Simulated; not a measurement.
The numbers below are computed, except where a source is named.
Kinetic energies: the exact non-interacting value of the Kohn-Sham orbitals and orbital-free approximations, in hartree. Species: Nb38+ [He] 2s1; Tl3+ [Xe] 4f14 5d10; Ba [Xe] 6s2. Code: a radial shooting solver on a logarithmic mesh with Libxc functionals. Model: non-relativistic Kohn-Sham, exchange-only PBE, spin-polarised, spherical densities, point nucleus. Every spin shell is full or empty, so the densities are truly spherical. Functionals are evaluated on that one density, not self-consistently.

| functional | Nb38+ | Tl3+ | Ba |
|---|---|---|---|
| exact | 1849.14 | 18958.8 | 7882.72 |
| Thomas-Fermi | 1664.9 | 18087 | 7476.5 |
| von Weizsacker | 1708.8 | 6684.7 | 3157.1 |
| TF + vW | 3373.7 | 24772 | 10634 |
| TF + vW/9 | 1854.8 | 18830 | 7827.3 |
| TF + vW/5 | 2006.7 | 19424 | 8107.9 |
| LC94 | 1851.2 | 18963 | 7885.5 |
| APBEK | 1850.3 | 18968 | 7889.2 |
| revAPBEK | 1865.2 | 18993 | 7902.3 |
| Perdew 92 | 1855.2 | 18831 | 7828.0 |
| Thakkar | 1854.4 | 18810 | 7832.1 |
| Pearson | 1773.1 | 18801 | 7810.5 |
| LKT | 2854.6 | 21962 | 9328.4 |
| PG1 | 2722.3 | 21300 | 9015.6 |
| DePristo-Kress | 1845.7 | 18921 | 7871.6 |
| Ernzerhof | 1906.9 | 18869 | 7847.7 |

Timing: 3 timed runs behind this needed 0.11 to 0.38 s of wall time each, on one thread of Arm Neoverse N1. The hosts were shared with other jobs, which can slow a run.
